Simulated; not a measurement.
**A barrier at the coupled-cluster level**

Start structure (CH₇ClGe, singlet), relaxed at PBE0-D4/def2-TZVP:

Ge1  (-0.540, -0.329, -0.981)
H2  (0.177, 1.001, -1.326)
H3  (-0.103, -1.364, -2.030)
H4  (-2.051, -0.080, -1.109)
C5  (-0.063, -0.897, 0.822)
H6  (1.003, 2.048, 0.044)
Cl7  (1.490, 2.647, 1.072)
H8  (-0.567, -1.835, 1.061)
H9  (-0.360, -0.142, 1.549)
H10  (1.014, -1.049, 0.898)
(Å)

The step: CH₆Ge ([CH3][GeH3]) + HCl → CH₅ClGe ([CH3][GeH2][Cl]) + H₂; bonds formed: Ge1–Cl7, H2–H6; bonds broken: Ge1–H2, H6–Cl7. Basis: def2-TZVPP and def2-QZVPP; cores frozen in the correlated methods. Filled d shells of the heavier atoms are correlated. The def2 sets are not built for correlating such inner shells, so the correlated values are less sure here. Extrapolation: Hartree–Fock as exp(−7.88 √X), correlation as X^−2.97. Energies below are by CCSD(T) at an estimated basis limit (MP2 extrapolated from triple and quadruple zeta, plus CCSD(T) − MP2 in triple zeta).

(1) What are the electronic barrier and the energy of the step, from the start structure to the end structure? (Judge from chemistry; the value comes from the calculation.)

No T1 diagnostic of these runs exceeds 0.012.

Results:

(1) By the calculation: Barrier 39.57 kcal/mol; step energy -13.34 kcal/mol (downhill); reverse barrier, their difference, 52.91 kcal/mol. Barrier and step energy count from the start structure, the reverse barrier from the end structure.

The saddle point: One imaginary mode of 848i cm⁻¹.
| pair | start (Å) | saddle (Å) | end (Å) |
| --- | --- | --- | --- |
| Ge1–Cl7 | 4.15 | 2.66 | 2.17 |
| H2–H6 | 1.91 | 0.87 | 0.75 |
| Ge1–H2 | 1.55 | 1.85 | 3.84 |
| H6–Cl7 | 1.29 | 1.79 | 3.11 |

Zero-point energy (harmonic, PBE0-D4): ZPE is 42.40 kcal/mol at the start and 42.11 kcal/mol at the saddle, so the barrier goes from 39.57 to 39.28 kcal/mol.

Labels in which every atom is bracketed show which atoms are joined, not bond orders.

For scale, one of the runs: CCSD(T)/def2-TZVPP, 219 basis functions, launched by `dft run in.yaml --threads 4 --pin off --events-out ev --progress --plain --max-ram 9574MiB`. The run took 100 s on 4 CPU threads of an Intel Xeon (shared host), with 3.2 GiB of host memory at its peak.
